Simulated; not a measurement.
All-electron atom: the curium ion Cm+ in [Rn] 5f7 7s2. Calculated with a radial shooting solver on a logarithmic mesh with Libxc functionals: scalar-relativistic Kohn-Sham, exchange-only B88, spin-polarised, spherical densities, finite nucleus; open shells are filled with parallel spins first (spin-orbit coupling, left out, can overturn this in heavy ions); Fermi nuclear charge, rms radius 5.8153 fm.

Local quantities along the radius. ELF = 1/(1 + alpha^2) is the electron localisation function; alpha = (tau - tau_W)/tau_unif compares the Pauli kinetic energy density with that of the uniform gas (summed over spins); 4 pi r^2 rho is in e/bohr; r v_xc is r times the local exchange-correlation potential of spin up (hartree bohr); -r V(r) is the screened charge that the Kohn-Sham potential of spin up presents (atomic units). tau is taken from the large components.

r (bohr),ELF,alpha,4 pi r^2 rho,r v_xc,-r V(r)
0.00136,0.999,0.02434,40.08,-0.2045,95.09
0.001873,0.999,0.03076,57.31,-0.2420,94.73
0.002559,0.998,0.04120,78.24,-0.2861,94.24
0.003524,0.996,0.06054,102.3,-0.3378,93.57
0.004852,0.990,0.09935,124.6,-0.3927,92.68
0.006629,0.967,0.1833,138.5,-0.4439,91.53
0.009129,0.866,0.3929,139.1,-0.4865,90.00
0.01257,0.568,0.8720,128.4,-0.5160,88.00
0.01718,0.341,1.389,123.3,-0.5456,85.52
0.02365,0.453,1.099,143.8,-0.6413,82.33
0.03231,0.702,0.6518,180.3,-0.7926,78.49
0.0445,0.709,0.6402,187.8,-0.8863,73.66
0.06128,0.413,1.192,157.2,-0.8963,67.88
0.08372,0.437,1.135,161.2,-1.003,61.37
0.1153,0.700,0.6540,185.1,-1.215,53.92
0.1588,0.456,1.091,137.5,-1.183,45.80
0.2169,0.407,1.207,120.5,-1.247,37.61
0.2987,0.715,0.6310,131.9,-1.489,29.46
0.4114,0.431,1.149,72.07,-1.298,22.17
0.562,0.431,1.149,45.97,-1.259,16.21
0.7739,0.623,0.7778,37.32,-1.391,11.15
1.066,0.441,1.126,20.66,-1.300,7.282
1.456,0.537,0.9282,11.83,-1.208,4.750
2.005,0.423,1.168,5.006,-0.9744,3.112
2.761,0.186,2.089,1.680,-0.7288,2.190
3.772,0.510,0.9799,0.7273,-0.6041,1.746
5.195,0.932,0.2691,0.2067,-0.4367,1.460
7.154,0.983,0.1331,0.02153,-0.2834,1.285
9.774,0.969,0.1776,0.0006479,-0.1729,1.173

On this mesh the ELF has minima near r = 0.017, 0.072, 0.19, 0.48, 1.1, 2.8 bohr, which separate the shells, and maxima near 0.038 (0.75), 0.12 (0.70), 0.30 (0.72), 0.77 (0.62), 1.5 (0.54), 7.2 (0.98).

Cost: the run behind this needed 0.46 s of wall time on one thread (processor not recorded).
